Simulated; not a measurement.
The numbers below are computed, except where a source is named.
All-electron atom: Te XXIX in [Ar] 3d6. Code: a radial shooting solver on a logarithmic mesh with Libxc functionals. Model: non-relativistic Kohn-Sham, LDA (Slater exchange, Perdew-Wang correlation), spin-unpolarised, spherical densities, point nucleus; relativity is left out, which matters for an element this heavy.

Radial electron density D(r) = 4 pi r^2 rho(r):

r (bohr)  D(r) (e/bohr)
0.003642          11.28
0.004668          16.66
0.005934          23.61
0.007543          32.32
0.009589          42.31
0.01229           52.74
0.01562           60.95
0.01986           65.10
0.02525           64.13
0.03235           59.69
0.04113           57.34
0.05228           62.34
0.06646           74.03
0.08517           82.68
0.1083            76.57
0.1376            59.53
0.175             49.28
0.2242            53.34
0.285             53.64
0.3624            36.59
0.4606            14.69
0.5903            2.898
0.7504           0.2689
0.954          0.009346

D(r) has 3 maxima, at r = 0.0213, 0.0879, 0.257 bohr, and minima at 0.0402, 0.181 bohr, inside which lie 2.01, 11.30 electrons.

The calculation behind this took 0.07 s on one thread (processor not recorded).
